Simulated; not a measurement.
Reactions of CH8BNOSi (`BN[SiH2]CO`).

Calculated with an electronic-structure code (gas phase, PBE0-D4/def2-TZVP geometries, no zero-point term in ΔE). CCSD(T)/CBS is the MP2 limit (def2-TZVPP, def2-QZVPP) plus CCSD(T) − MP2 in def2-TZVPP, frozen cores. This one scheme is used for every species. Functionals use def2-TZVPP. Elements past krypton have def2 core potentials. For Ga, Sn outer-core shells are correlated without core-valence functions, which leaves a few kJ/mol of doubt a bond. Scalar relativity is left out up to krypton. Each species was taken in one conformer, which may not be the lowest.

```json
{"reaction": "`BN[SiH2]CO` + `[BH2][AlH][OH]` → `B[O][AlH][BH2]` + `N[SiH2]CO`", "r2SCAN-D4 (eV)": "-0.10", "B2PLYP (eV)": "-0.11", "ωB97X-V (eV)": "-0.10"}
{"reaction": "`BN[SiH2]CO` + `[SiH3][GaH][SH]` → `B[S][GaH][SiH3]` + `N[SiH2]CO`", "r2SCAN-D4 (eV)": "0.52", "B2PLYP (eV)": "0.57", "ωB97X-V (eV)": "0.54"}
{"reaction": "`BN[SiH2]CO` + HCl → `OC[SiH2]Cl` + `BN`", "r2SCAN-D4 (eV)": "-0.68", "B2PLYP (eV)": "-0.65", "ωB97X-V (eV)": "-0.65"}
{"reaction": "`BN[SiH2]CO` + `OCO[SiH3]` → `BOCO[SiH3]` + `N[SiH2]CO`", "r2SCAN-D4 (eV)": "-0.14", "B2PLYP (eV)": "-0.14", "ωB97X-V (eV)": "-0.15"}
{"reaction": "`BN[SiH2]CO` → `BN[SiH2]OC`", "r2SCAN-D4 (eV)": "-1.23", "B2PLYP (eV)": "-1.29", "ωB97X-V (eV)": "-1.23"}
{"reaction": "`BN[SiH2]CO` + `[OH][SnH3]` → `O[CH2][SnH2][OH]` + `BN[SiH3]`", "r2SCAN-D4 (eV)": "0.18", "B2PLYP (eV)": "0.11", "ωB97X-V (eV)": "0.15"}
```

Task: Give the CCSD(T)/CBS values in the same order. (Best estimate.)

Result: The calculation gave: -0.07, 0.52, -0.62, -0.14, -1.25, 0.08 eV.

Largest T1 diagnostic: 0.014, for `B[S][GaH][SiH3]`.

Wall-clock times of runs on species here (2 to 13 atoms): PBE0-D4/def2-TZVPP single point (15 runs), 0.2 to 6 s each on 2 to 4 threads; PBE0-D4/def2-TZVP vibrational analysis (12 runs), 1.5 s to 3.2 min each on 2 to 4 threads, plus one NVIDIA H100 GPU for one of the runs. They ran on various AMD EPYC, Arm Neoverse and Intel Xeon processors (where recorded). Some hosts and some GPUs were shared, so the times are rough. The program was a development build.
